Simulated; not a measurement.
Correlation energies from several functionals, in hartree. Species: O+ [He] 2s2 2p3; Cr+ [Ar] 3d5; Ge2+ [Ar] 3d10 4s2; He [He]. Calculated with a radial shooting solver on a logarithmic mesh with Libxc functionals: non-relativistic Kohn-Sham, exchange-only PBE, spin-polarised, spherical densities, point nucleus. Every spin shell is full or empty, so the densities are truly spherical. Functionals are evaluated on that one density, not self-consistently.

PW92: O+ -0.45859; Cr+ -1.9184; Ge2+ -2.7667; He -0.11146
Wigner: O+ -0.27332; Cr+ -1.1091; Ge2+ -1.6034; He -0.095423
Chachiyo: O+ -0.44359; Cr+ -1.8816; Ge2+ -2.7262; He -0.10843
PBE: O+ -0.18700; Cr+ -0.97464; Ge2+ -1.4544; He -0.040731
AM05: O+ -0.40933; Cr+ -1.7584; Ge2+ -2.5509; He -0.096902
TPSS: O+ -0.19231; Cr+ -0.97691; Ge2+ -1.4586; He -0.042051
SCAN: O+ -0.18898; Cr+ -0.97796; Ge2+ -1.4702; He -0.037627
B95: O+ -0.20721; Cr+ -1.1480; Ge2+ -1.7605; He -0.041450

Run times: 4 timed runs behind this took 0.12 to 0.25 s of wall time each, on one thread (processor not recorded).
